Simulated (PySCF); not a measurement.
Ra(BH4)2 at several levels of theory

Computed with PySCF 2.14.0 (density fitting, no spin-orbit coupling) at the geometry relaxed with B3LYP:

```xyz
11
Ra(BH4)2 (singlet)
Ra    0.0000    0.0000    0.0000
B     0.0000    0.0000    2.9060
H     0.0000    0.0000    4.1180
H     1.0105    0.5834    2.4391
H    -1.0105    0.5834    2.4391
H     0.0000   -1.1668    2.4391
B     0.0000    0.0000   -2.9060
H     0.0000    0.0000   -4.1180
H     1.0105   -0.5834   -2.4391
H    -1.0105   -0.5834   -2.4391
H     0.0000    1.1668   -2.4391
```

| level | basis | state | HOMO (eV) | gap (eV) | charge on Ra1 (e) | dipole about the centre of mass (D) | largest force component (eV/Å) |
| --- | --- | --- | --- | --- | --- | --- | --- |
| B3LYP | Ra CRENBL with ECP78, B def2-SVP, H def2-SVP | singlet | -7.71 | 5.29 | 1.23 | 0.00 | 0.00 |
| B3LYP | Ra CRENBL with ECP78, B def2-TZVP, H def2-TZVP | singlet | -7.83 | 5.40 | 1.54 | 0.00 | 0.32 |
| B3LYP | Ra cc-pVDZ-X2C, B x2c-SVPall, H x2c-SVPall | singlet | -7.74 | 5.21 | 0.86 | 0.00 | 0.03 |

Charges are Mulliken's, which hang on the basis. The relaxation used the grid (50, 194), these runs (75, 302) or, all-electron (x2c bases, spin-free X2C Hamiltonian), (99, 590).

Task: Order these levels, in the first row's basis, by the HOMO–LUMO gap they give here, smallest first.
A. r2SCAN
B. TPSSh
C. BP86
D. HF

Result: C (4.03 eV), A (4.74 eV), B (5.02 eV), D (10.98 eV).

Task: And their other results?

Result: 
| level | state | HOMO (eV) | gap (eV) | charge on Ra1 (e) | dipole about the centre of mass (D) | largest force component (eV/Å) |
| --- | --- | --- | --- | --- | --- | --- |
| TPSSh | singlet | -7.34 | 5.02 | 1.32 | 0.00 | 0.04 |
| r2SCAN | singlet | -6.90 | 4.74 | 1.33 | 0.00 | 0.08 |
| BP86 | singlet | -6.69 | 4.03 | 1.20 | 0.00 | 0.19 |
| HF | singlet | -11.30 | 10.98 | 1.55 | 0.00 | 0.31 |

In the first row's basis the gap widens with exact exchange: 4.0 to 4.7 eV for BP86, r2SCAN (none); 5.0 to 5.3 eV for TPSSh, B3LYP (a fixed share); 11.0 eV for Hartree–Fock (rising or full at long range).

No frequency check is given that shows the relaxed geometry to be a minimum.

Cost: 7 timed runs behind this (inputs of 11 atoms) took 5.7 to 70 s of wall time each (median 18 s), on 2 threads of AMD EPYC 7R43 (Zen 3). The hosts were shared with other jobs.
